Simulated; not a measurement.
Values are calculated unless marked as measured or tabulated.
Ionisation of the seaborgium ion Sg2+, [Rn] 5f14 6d3 7s1, to [Rn] 5f14 6d3 as the strength of local exchange is varied. Level of theory: Dirac Kohn-Sham, Slater X-alpha exchange (alpha = 2/3 is LDA exchange), no correlation, spin-unpolarised, spherical densities, point nucleus; open shells are shared between the two j in proportion to 2j + 1 (a radial shooting solver on a logarithmic mesh with Libxc functionals).

alpha  E(Sg2+) (hartree)  exchange (hartree)  IE (eV)  -e of the level emptied (eV)  <r> of it (bohr)
0.667        -40796.1473           -598.3976   25.015                20.999 (7s1/2)             2.676
0.677        -40805.1198           -607.5083   25.111                21.093 (7s1/2)             2.672
0.95         -41050.8632           -857.8150   27.802                23.734 (7s1/2)             2.556
0.956        -41056.2814           -863.3506   27.862                23.794 (7s1/2)             2.554
0.993        -41089.7096           -897.5191   28.237                24.165 (7s1/2)             2.539
0.995        -41091.5173           -899.3677   28.258                24.185 (7s1/2)             2.538

NIST Atomic Spectra Database: 25.8 +/- 0.5 eV (semi-empirical). The Delta-SCF value meets it near alpha = 0.75. Spin polarisation and multiplet splitting are left out, so open shells lie too high by an amount that depends on their filling. Sharing an open shell by 2j + 1 raises it above the true ground level by a part of the spin-orbit splitting, which enters the differences from NIST.

Beside tabulated values, note that spin-unpolarised runs miss the spin-polarisation part of the exchange energy of open shells.

Cost: 12 timed runs behind this took 0.17 to 0.18 s of wall time each (median 0.17 s), on one thread (processor not recorded).
